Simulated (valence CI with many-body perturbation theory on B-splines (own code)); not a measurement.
## Level structure of Sg⁷³⁺

Level of theory: relativistic CI+MBPT: five valence electrons over a frozen Dirac-Fock core [Ar] 3d10, radial functions for each j: 9 s, 9 p, 8 d, 6 f, 3 g, 1 h, with the one-electron correlation potential Σ1 (screened to all orders), the two-electron term Σ2, the three-electron term Σ3, Breit, model QED; selected single and double excitations, second order for the rest (own B-spline code, finite nucleus).

The last digits are not significant, and no measured levels were compared; by estimate large intervals hold to a few tenths of a per cent, small ones and those within an open d or f shell to about a per cent. Among the levels kept, up to 560 cm⁻¹ of a level comes from second order outside the variational space, and about a tenth of that is noise between levels of different J, which matters for small intervals.

Levels 1 to 45 of 61, with energies above the lowest level, (4s^2 4p1/2^2 4p3/2) J=3/2. "Leading %" is the weight of the configuration and term that name the level; weights of strongly mixed levels are sums over their largest components and can fall short. In the jj column 3d3/2^4 stands for four electrons in 3d with j = 3/2. Lifetimes count E1, E2, E3, M1 and M2 decay at the calculated energies, and are blank where another channel may lead or the interval is too uncertain; long ones can be off by a factor of two.

| No. | Configuration | Term | J | E (× 10³ cm⁻¹) | Leading % | Second component | Lifetime | g | Leading jj |
| --- | --- | --- | --- | --- | --- | --- | --- | --- | --- |
| 1 | 4s²4p³ | ²P° | 3/2 | 0.00 | 49 | 28 % 4s²4p³ ²D° |  | 1.328 | 4s^2 4p1/2^2 4p3/2 (100 %) |
| 2 | 4s²4p²4d | ²D | 3/2 | 2214.4 | 43 | 32 % 4s²4p²4d ⁴F | 14.9 ps | 0.782 | 4s^2 4p1/2^2 4d3/2 (100 %) |
| 3 | 4s²4p²4d | ²D | 5/2 | 3362.2 | 36 | 19 % 4s²4p²4d ⁴D | 648 fs | 1.191 | 4s^2 4p1/2^2 4d5/2 (100 %) |
| 4 | 4s²4p³ | ⁴S° | 3/2 | 5446.3 | 55 | 44 % 4s²4p³ ²D° | 362 ps | 1.456 | 4s^2 4p1/2 4p3/2^2 (100 %) |
| 5 | 4s²4p³ | ²D° | 5/2 | 5507.1 | 97 |  | 55.8 ps | 1.178 | 4s^2 4p1/2 4p3/2^2 (97 %) |
| 6 | 4s²4p³ | ²P° | 1/2 | 5607.1 | 100 |  | 546 ps | 0.647 | 4s^2 4p1/2 4p3/2^2 (100 %) |
| 7 | 4s²4p²4f | ²F° | 5/2 | 5747.5 | 40 | 29 % 4s²4p²4f ⁴G° | 817 fs | 0.853 | 4s^2 4p1/2^2 4f5/2 (97 %) |
| 8 | 4s²4p²4f | ²F° | 7/2 | 6104.8 | 37 | 17 % 4s²4p²4f ⁴F° | 1.63 ps | 1.133 | 4s^2 4p1/2^2 4f7/2 (100 %) |
| 9 | 4s4p⁴ | ⁴P | 5/2 | 7017.6 | 67 | 31 % 4s4p⁴ ²D | 345 fs | 1.456 | 4s 4p1/2^2 4p3/2^2 (97 %) |
| 10 | 4s4p⁴ | ²S | 1/2 | 7223.5 | 62 | 23 % 4s4p⁴ ⁴P | 138 fs | 2.007 | 4s 4p1/2^2 4p3/2^2 (94 %) |
| 11 | 4s4p⁴ | ²P | 3/2 | 7236.7 | 47 | 31 % 4s4p⁴ ²D | 75.4 fs | 1.177 | 4s 4p1/2^2 4p3/2^2 (89 %) |
| 12 | 4s²4p²4d | ⁴F | 5/2 | 7642.3 | 46 | 44 % 4s²4p²4d ²F | 19.8 ps | 0.958 | 4s^2 4p1/2 4p3/2 4d3/2 (99 %) |
| 13 | 4s²4p²4d | ⁴F | 3/2 | 7656.5 | 40 | 26 % 4s²4p²4d ⁴D | 767 fs | 0.887 | 4s^2 4p1/2 4p3/2 4d3/2 (98 %) |
| 14 | 4s²4p²4d | ⁴D | 1/2 | 7656.7 | 80 | 13 % 4s²4p²4d ²P | 20.6 ps | 0.191 | 4s^2 4p1/2 4p3/2 4d3/2 (99 %) |
| 15 | 4s²4p²4d | ²G | 7/2 | 7716.2 | 57 | 25 % 4s²4p²4d ²F | 75.6 ps | 1.008 | 4s^2 4p1/2 4p3/2 4d3/2 (99 %) |
| 16 | 4s²4p²4d | ²D | 5/2 | 7917.4 | 38 | 24 % 4s²4p²4d ²F | 39.2 fs | 1.137 | 4s^2 4p1/2 4p3/2 4d3/2 (98 %) |
| 17 | 4s²4p²4d | ²D | 3/2 | 7951.9 | 36 | 26 % 4s²4p²4d ²P | 26.4 fs | 1.185 | 4s^2 4p1/2 4p3/2 4d3/2 (91 %) |
| 18 | 4s²4p²4d | ²P | 1/2 | 7960.6 | 39 | 32 % 4s²4p²4d ⁴P | 33.7 fs | 1.671 | 4s^2 4p1/2 4p3/2 4d3/2 (95 %) |
| 19 | 4s²4p²4d | ⁴D | 7/2 | 8684.2 | 49 | 36 % 4s²4p²4d ⁴F | 196 ps | 1.303 | 4s^2 4p1/2 4p3/2 4d5/2 (100 %) |
| 20 | 4s²4p²4d | ²G | 9/2 | 8762.9 | 65 | 35 % 4s²4p²4d ⁴F | 1.57 ns | 1.176 | 4s^2 4p1/2 4p3/2 4d5/2 (100 %) |
| 21 | 4s²4p²4d | ²P | 3/2 | 8782.0 | 48 | 23 % 4s²4p²4d ⁴P | 860 fs | 1.319 | 4s^2 4p1/2 4p3/2 4d5/2 (99 %) |
| 22 | 4s²4p²4d | ²F | 5/2 | 8807.9 | 39 | 26 % 4s²4p²4d ²D | 908 fs | 1.103 | 4s^2 4p1/2 4p3/2 4d5/2 (99 %) |
| 23 | 4s²4p²4d | ⁴P | 5/2 | 8926.4 | 41 | 37 % 4s²4p²4d ²D | 299 fs | 1.294 | 4s^2 4p1/2 4p3/2 4d5/2 (98 %) |
| 24 | 4s²4p²4d | ²F | 7/2 | 8952.1 | 68 | 17 % 4s²4p²4d ⁴F | 362 fs | 1.134 | 4s^2 4p1/2 4p3/2 4d5/2 (99 %) |
| 25 | 4s²4p²4d | ²D | 3/2 | 8986.9 | 60 | 23 % 4s²4p²4d ²P | 537 fs | 0.936 | 4s^2 4p1/2 4p3/2 4d5/2 (99 %) |
| 26 | 4s²4p²4d | ²P | 1/2 | 9002.2 | 55 | 38 % 4s²4p²4d ²S | 442 fs | 1.217 | 4s^2 4p1/2 4p3/2 4d5/2 (98 %) |
| 27 | 4s4p³4d | ⁴D° | 5/2 | 9205.9 | 29 | 16 % 4s4p³4d ⁶D° | 5.37 ps | 1.237 | 4s 4p1/2^2 4p3/2 4d3/2 (98 %) |
| 28 | 4s4p³4d | ⁴D° | 3/2 | 9212.8 | 29 | 19 % 4s4p³4d ⁶D° | 1.52 ps | 1.240 | 4s 4p1/2^2 4p3/2 4d3/2 (98 %) |
| 29 | 4s4p³4d | ⁴P° | 1/2 | 9218.5 | 48 | 24 % 4s4p³4d ⁶D° | 7.41 ps | 2.276 | 4s 4p1/2^2 4p3/2 4d3/2 (99 %) |
| 30 | 4s4p³4d | ²F° | 7/2 | 9280.7 | 26 | 22 % 4s4p³4d ⁴F° | 5.33 ps | 1.213 | 4s 4p1/2^2 4p3/2 4d3/2 (98 %) |
| 31 | 4s4p³4d | ²D° | 3/2 | 9403.4 | 34 | 14 % 4s4p³4d ⁴D° | 137 fs | 1.005 | 4s 4p1/2^2 4p3/2 4d3/2 (93 %) |
| 32 | 4s4p³4d | ²F° | 5/2 | 9463.4 | 36 | 20 % 4s4p³4d ⁴G° | 68.8 fs | 0.924 | 4s 4p1/2^2 4p3/2 4d3/2 (95 %) |
| 33 | 4s4p³4d | ⁴D° | 1/2 | 9474.2 | 44 | 30 % 4s4p³4d ²P° | 84.4 fs | 0.541 | 4s 4p1/2^2 4p3/2 4d3/2 (95 %) |
| 34 | 4s²4p4d² | ⁴G° | 5/2 | 9910.5 | 48 | 35 % 4s²4p4d² ²F° | 97.2 fs | 0.758 | 4s^2 4p1/2 4d3/2^2 (95 %) |
| 35 | 4s²4p4d² | ²P° | 1/2 | 10161 | 47 | 35 % 4s²4p4d² ⁴D° | 40.4 fs | 0.642 | 4s^2 4p1/2 4d3/2^2 (95 %) |
| 36 | 4s²4p4d² | ²D° | 3/2 | 10221 | 40 | 30 % 4s²4p4d² ⁴F° | 21.7 fs | 0.805 | 4s^2 4p1/2 4d3/2^2 (93 %) |
| 37 | 4s4p³4d | ⁴F° | 9/2 | 10229 | 51 | 24 % 4s4p³4d ⁶D° | 13.0 ps | 1.329 | 4s 4p1/2^2 4p3/2 4d5/2 (98 %) |
| 38 | 4s4p³4d | ²D° | 5/2 | 10359 | 29 | 22 % 4s4p³4d ⁴D° | 322 fs | 1.362 | 4s 4p1/2^2 4p3/2 4d5/2 (98 %) |
| 39 | 4s4p³4d | ⁴D° | 7/2 | 10421 | 31 | 21 % 4s4p³4d ²F° | 437 fs | 1.257 | 4s 4p1/2^2 4p3/2 4d5/2 (96 %) |
| 40 | 4s4p³4d | ²D° | 3/2 | 10443 | 37 | 17 % 4s4p³4d ⁴D° | 316 fs | 1.110 | 4s 4p1/2^2 4p3/2 4d5/2 (95 %) |
| 41 | 4s4p³4d | ⁴D° | 7/2 | 10507 | 32 | 28 % 4s4p³4d ²F° | 98.3 fs | 1.207 | 4s 4p1/2^2 4p3/2 4d5/2 (93 %) |
| 42 | 4s4p³4d | ²P° | 1/2 | 10583 | 49 | 29 % 4s4p³4d ⁴D° | 510 fs | 0.724 | 4s 4p1/2^2 4p3/2 4d5/2 (98 %) |
| 43 | 4s4p³4d | ²P° | 3/2 | 10611 | 32 | 13 % 4s4p³4d ²D° | 99.6 fs | 1.327 | 4s 4p1/2^2 4p3/2 4d5/2 (93 %) |
| 44 | 4s4p³4d | ²D° | 5/2 | 10644 | 35 | 22 % 4s4p³4d ²F° | 98.8 fs | 1.105 | 4s 4p1/2^2 4p3/2 4d5/2 (93 %) |
| 45 | 4s²4p4d² | ⁴G° | 7/2 | 10976 | 44 | 13 % 4s²4p4d² ²G° | 1.09 ps | 1.003 | 4s^2 4p1/2 4d3/2 4d5/2 (85 %) |

The ionisation energy to 4s²4p² ³P0 of the next ion comes out as 5681.4 eV (NIST: 5680 ± 90 eV (theoretical)). All 61 levels together are meant to be complete up to 11439 × 10³ cm⁻¹.

Cost: the calculation behind this took 3.1 min of wall time on one thread of Intel Xeon 6975P-C (Granite Rapids). The host was shared with other jobs, which can slow a run.
